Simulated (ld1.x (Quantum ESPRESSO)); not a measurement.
Scattering properties, TM potential for mendelevium

- Element: mendelevium (Md)
- Generator: ld1.x (Quantum ESPRESSO) 7.5
- Type: norm-conserving Troullier–Martins (Kleinman–Bylander form)
- Functional: LDA (PZ)
- Relativity: non-relativistic
- Frozen core: [Xe] 4f14 5d10 6s2
- Valence charge: 21
- Reference configuration: 5f13 6p6 6d0 7s2 7p0
- Partial waves: 6p (bound): rc 1.55 bohr; 6d (bound, empty): rc 3.10 bohr; 5f (bound): rc 1.10 bohr; 7s (bound): rc 3.30 bohr
- Local potential: the s channel
- Core correction: none

The phase is arctan(r·u′/u) with u = r·R(r), unwrapped; energies in Ry, scanned from -4 to 5 Ry. A pole is an energy at which the radial function vanishes at the test radius. The pseudo phase is shifted by a multiple of π to meet the all-electron one at the reference energy, and phase errors are pseudo minus all-electron; the curves can meet again beyond the range given. Levels narrower than the energy grid can be missing from the lists of poles.

Q: For each channel, where are the poles, and over which energies does the pseudopotential scatter like the atom?

A:

```tsv
channel	radius (bohr)	reference energy (Ry)	poles, all-electron	poles, pseudo	unbroken range about the reference energy with phases within 0.05 rad	phase error 1 Ry above the reference energy (rad)
s	3.59	-0.26	-2.92, 1.33	1.04, 3.32	-2.8 to 1.0	-0.036
p	3.59	-1.73	-1.68, 2.11	-1.68, 3.39	below -0.6	+0.035
d	3.59	-0.17	0.22, 3.79	0.25	below 0.8	+0.052
f	3.59	-1.10	-1.10, 2.31	-1.10, 3.90	below 0.0	+0.037
```

Phases in the s channel:

| E (Ry) | all-electron | pseudo |
| --- | --- | --- |
| -4.00 | 1.416 | -1.723 |
| -3.52 | 1.400 | -1.735 |
| -3.04 | 1.334 | -1.750 |
| -2.56 | -1.755 | -1.771 |
| -2.08 | -1.791 | -1.800 |
| -1.60 | -1.838 | -1.846 |
| -1.12 | -1.924 | -1.931 |
| -0.64 | -2.143 | -2.148 |
| -0.16 | -3.197 | -3.199 |
| 0.32 | -4.360 | -4.384 |
| 0.80 | -4.604 | -4.643 |
| 1.28 | -4.705 | -4.777 |
| 1.76 | -4.772 | -4.990 |
| 2.24 | -4.836 | -7.154 |
| 2.72 | -4.926 | -7.729 |
| 3.20 | -5.123 | -7.836 |
| 3.68 | -6.065 | -7.903 |
| 4.16 | -7.385 | -7.980 |
| 4.64 | -7.642 | -8.147 |

Time and hardware: the run behind this took 4.8 s on one thread (processor not recorded).
